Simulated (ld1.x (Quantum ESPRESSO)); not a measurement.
# Building the PAW potential for germanium (Ge) (PBEsol, scalar-relativistic).

Ge (Z = 32), PAW, made with ld1.x (Quantum ESPRESSO) 7.5 (PBEsol, scalar-relativistic). Core [Ar] 3d10, reference 4s1 4p3. Waves: 4s (bound): rcut 1.80, rcutus 2.15 bohr; 4s channel at 3.25 Ry: rcut 1.80, rcutus 2.15 bohr; 4p (bound): rcut 1.45, rcutus 1.90 bohr; 4p channel at 1.85 Ry: rcut 1.45, rcutus 1.90 bohr; 4d channel at -0.15 Ry: rcut 1.55, rcutus 1.65 bohr. Local part: all-electron potential smoothed inside 1.70 bohr (lloc = -2). Core correction: Bessel-smoothed model core, default radius (core density twice the valence density). Augmentation charge: BESSEL, radius 1.20 bohr.

All-electron outer shells of the reference configuration (PBEsol, scalar-relativistic, ld1.x):

```json
{"shell": "3p", "level (eV)": "-117.22", "outermost node (bohr)": "0.23", "outermost maximum (bohr)": "0.54"}
{"shell": "3d", "level (eV)": "-31.05", "outermost node (bohr)": "–", "outermost maximum (bohr)": "0.50"}
{"shell": "4s", "level (eV)": "-12.70", "outermost node (bohr)": "0.77", "outermost maximum (bohr)": "1.73"}
{"shell": "4p", "level (eV)": "-4.59", "outermost node (bohr)": "0.82", "outermost maximum (bohr)": "2.16"}
```

(1) Is a potential produced?

Answers

(1) No. ld1.x (Quantum ESPRESSO) 7.5 stopped with "new_paw_hamiltonian: negative rho": the spherical valence density built from the smooth waves and the augmentation charge turned negative at some radius.

The calculation behind this lasted 0.17 s of wall time on one thread (processor not recorded).
